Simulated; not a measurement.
The gradient vanishes at this geometry of H5N, reached from a start meant as NH5.

```xyz
6

N     -0.1354     0.0000     0.0000
H      0.9009     0.0000     0.0000
H     -0.0150     1.6765    -0.2458
H     -0.3679     1.1843     0.4083
H     -0.3679    -1.1843    -0.4083
H     -0.0150    -1.6765     0.2458
```
Charge 0, spin multiplicity 1.

Task: A frequency calculation with PBE/def2-TZVP, restricted as run follows. What does it show?

Result: First-order saddle, 1510i cm⁻¹. Vibrational wavenumbers (cm⁻¹): 1510i, 423, 448, 770, 829, 963 (the lowest ones). The lowest imaginary mode moves mainly H4, H5, H6, H3. Stepping along it and relaxing lowers the energy by 112.0 kcal/mol: it ends as a complex of H3N + H2 (closest contact N1···H4 2.6 Å), SMILES N.[H][H], and the point group is then C3v (minimum of the loosely bound pieces). At the end point: Distances between the pieces and their soft modes are only loosely converged.
